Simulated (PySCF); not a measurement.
Compound: C4H8BF.
SMILES with atom numbers: `[CH3:1][B:2]([CH3:3])/[CH:4]=[CH:5]/[F:6]` (hydrogens: H7, H8, H9 on C1; H10, H11, H12 on C3; H13 on C4; H14 on C5)

The calculation used PBE0-D3(BJ)/def2-SVP geometry optimisation, gas phase in PySCF.

Entries marked ? are missing. Bonds in one row agree within 0.01 Å.

| coordinate | value |
| --- | --- |
| C1–B2, B2–C3 | ? |
| B2–C4 | ? |
| C4=C5 | 1.336 Å |
| C5–F6 | ? |
| C1–H7 and 5 like bonds | 1.103 Å |
| C4–H13 | 1.097 Å |
| C5–H14 | 1.096 Å |
| C1–B2–C3 | ? |
| C1–B2–C4 | ? |
| C3–B2–C4 | ? |
| B2–C4–C5 | 122.4° |
| C4–C5–F6 | ? |

Q: Estimate the withheld lengths and angles.

A: 
- C1–B2, B2–C3 = 1.578 Å, drawn single (sp3 carbon bound to boron to three-coordinate boron); 0.02 Å below the sum of covalent radii, 1.60 Å.
- B2–C4 = 1.557 Å, drawn single (three-coordinate boron to alkene CH carbon); 0.01 Å below the sum of covalent radii, 1.57 Å.
- C5–F6 = 1.325 Å, drawn single (vinylic C–F carbon to vinyl fluorine); 0.02 Å above the sum of covalent radii, 1.30 Å.
- C1–B2–C3 = 121.9°, at the three-coordinate boron; the outer atoms are 2.758 Å apart.
- C1–B2–C4 = 117.2°, at the three-coordinate boron; the outer atoms are 2.673 Å apart.
- C3–B2–C4 = 120.9°, at the three-coordinate boron; the outer atoms are 2.729 Å apart.
- C4–C5–F6 = 123.5°, at the vinylic C–F carbon; the outer atoms are 2.344 Å apart.

Radii are Cordero's, carbon taken as 0.76, 0.73 or 0.69 Å for four, three, and two or fewer neighbours.

Stationary, but not proved a minimum.

Shape of the structure used: `[CH3:1][B:2]([CH3:3])/[CH:4]=[CH:5]/[F:6]`: C1–B2–C4–C5 180°.

The PBE0-D3(BJ)/def2-SVP geometry optimisation behind this (14 atoms in its input) took 51 s (wall time) on one thread of Arm Neoverse V2, with a peak memory of 0.68 GiB. The host was shared with other jobs.
